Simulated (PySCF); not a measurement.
Continuum solvent and chemical shifts

Numbering as in the mapped SMILES `[F:1][c:2]1[cH:3][cH:4][c:5]([SH:6])[c:7]2[c:8]1[CH2:9][CH2:10][CH:11]=[CH:12]2` (H(Xn): hydrogen on atom n).

GIAO PBE0/pcSseg-1 in PySCF 2.14 on one PBE0-D3(BJ)/def2-SVP conformer, non-relativistic, equivalent nuclei averaged. Solvents enter as an IEF-PCM continuum (chloroform with ε = 4.7, acetone with ε = 20.5) around the gas-phase geometry. Shifts are referred to CFCl3, TMS, CS2 computed in the same medium.

In chloroform, δ in ppm: F1 -127.9, C2 164.8, C11 141.3, C7 136.7, C4 133.1, C5 132.3, C12 132.1, C8 128.6, C3 120.6, C10 24.9, C9 21.6, S6 -38.3, H(C4) 7.15, H(C3) 7.01. Dipole moment 0.25 D.

(1) How does each δ change in the more polar medium?

(2) Which nuclei move most (in ppm), and what does the model miss?

Answers

(1) 
```tsv
atoms	environment	Δδ, acetone
F1	aryl fluorine	-0.1
C2	aromatic carbon bearing fluorine	+0.2
C11	alkene CH	+1.3
C7	substituted aromatic carbon	+0.2
C4	aromatic CH	+0.6
C5	aromatic carbon bearing sulfur	+0.1
C12	alkene CH	-0.2
C8	substituted aromatic carbon	+0.4
C3	aromatic CH	+0.4
C10	allylic sp3 CH2	+0.2
C9	sp3 CH2 on an aromatic ring	+0.2
S6	thiol sulfur	-4.7
H(C4)	hydrogen on an aromatic CH	+0.12
H(C3)	hydrogen on an aromatic CH	+0.08
```

Changes are relative to chloroform. The dipole moment becomes 0.27 D in acetone.

(2) S6 (thiol sulfur, -4.7 ppm) in acetone. A continuum only polarises the solute; specific hydrogen bonds, the anisotropy of aromatic solvents and changes of geometry or conformer are outside it.

Time and hardware: of two timed runs behind this (PBE0/pcSseg-1 NMR shielding; inputs of 21 atoms), the shorter took 2.9 min of wall time and the longer 3.1 min, on one thread (processor not recorded).
